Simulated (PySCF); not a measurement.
`C([C@@H]1[P@@+]([BH3-])(P)C1)=C`, C$_{4}$H$_{11}$BP$_{2}$

Molfile (atoms numbered from 1):
```
C4H11BP2
     RDKit          3D

 18 18  0  0  0  0  0  0  0  0999 V2000
    1.3737    0.9378   -1.6959 B   0  0  0  0  0  0  0  0  0  0  0  0
    0.9612   -0.1743   -0.0983 P   0  0  2  0  0  0  0  0  0  0  0  0
    2.2508   -0.6680    1.5779 P   0  0  0  0  0  0  0  0  0  0  0  0
   -0.1437   -1.6287   -0.1887 C   0  0  0  0  0  0  0  0  0  0  0  0
   -0.7325   -0.4864    0.6133 C   0  0  2  0  0  0  0  0  0  0  0  0
   -1.8479    0.2873    0.0646 C   0  0  0  0  0  0  0  0  0  0  0  0
   -2.7436    0.9213    0.8057 C   0  0  0  0  0  0  0  0  0  0  0  0
    1.5441    2.0269   -1.2589 H   0  0  0  0  0  0  0  0  0  0  0  0
    0.4113    0.8082   -2.3732 H   0  0  0  0  0  0  0  0  0  0  0  0
    2.3596    0.4275   -2.1199 H   0  0  0  0  0  0  0  0  0  0  0  0
    2.5828    0.6705    1.7937 H   0  0  0  0  0  0  0  0  0  0  0  0
    3.3553   -0.8604    0.7466 H   0  0  0  0  0  0  0  0  0  0  0  0
    0.1247   -2.5276    0.3512 H   0  0  0  0  0  0  0  0  0  0  0  0
   -0.5933   -1.8201   -1.1549 H   0  0  0  0  0  0  0  0  0  0  0  0
   -0.7602   -0.6214    1.6912 H   0  0  0  0  0  0  0  0  0  0  0  0
   -1.8963    0.3319   -1.0155 H   0  0  0  0  0  0  0  0  0  0  0  0
   -2.7082    0.8953    1.8826 H   0  0  0  0  0  0  0  0  0  0  0  0
   -3.5465    1.4866    0.3669 H   0  0  0  0  0  0  0  0  0  0  0  0
  1  2  1  0
  2  3  1  1
  2  4  1  0
  4  5  1  0
  5  6  1  0
  6  7  2  0
  5  2  1  0
  1  8  1  0
  1  9  1  0
  1 10  1  0
  3 11  1  0
  3 12  1  0
  4 13  1  0
  4 14  1  0
  5 15  1  1
  6 16  1  0
  7 17  1  0
  7 18  1  0
M  CHG  2   1  -1   2   1
M  END
```

Method used: GIAO BHandHLYP/pcSseg-1 magnetisability, rotational g tensor and spin-rotation constants, non-relativistic, gas phase (PySCF). Geometry: GFN2-xTB.

Question: How diamagnetic is it, and how anisotropic?

Answer: Isotropic -1649 × 10⁻³⁰ J/T², or -99.3 × 10⁻⁶ cm³/mol; principal values -1768, -1658, -1522 × 10⁻³⁰ J/T², anisotropy 214 × 10⁻³⁰ J/T² (root of half the summed squared differences of the principal values). The susceptibility is in cgs units.

Question: Split it along the inertial axes a, b, c into diamagnetic and paramagnetic parts about the centre of mass, with the quadrupole moment.

Answer: 
```tsv
axis	χ (10⁻⁶ cm³/mol)	diamagnetic (10⁻⁶ cm³/mol)	paramagnetic (10⁻⁶ cm³/mol)	summed x² of all electrons (Å²)	quadrupole Θ (D Å)
a	-101.6	-629.6	528.0	231.1	+10.24
b	-99.9	-1197.6	1097.7	97.3	-15.03
c	-96.5	-1393.2	1296.8	51.1	+4.79
```
Anisotropies 2χaa − χbb − χcc = -6.9 and 2χbb − χaa − χcc = -1.7 × 10⁻⁶ cm³/mol. Θ is traceless in Buckingham's convention.

Question: And the rotational g tensor?

Answer: 
```
axis  rotational constant (GHz)        g  nuclear part  electronic part
   a                     2.5073  -0.0199        0.6020          -0.6219
   b                     1.1149  -0.0020        0.5729          -0.5749
   c                     0.9460  -0.0084        0.5679          -0.5763
```
Asymmetric top; isotopes 11B, 12C, 1H, 31P; no vibrational averaging.

The PySCF run behind this (18 atoms in its input) took 26 s of wall time on one thread of Arm Neoverse V2, with a peak memory of 0.83 GiB. The host was shared, so the time is rough.
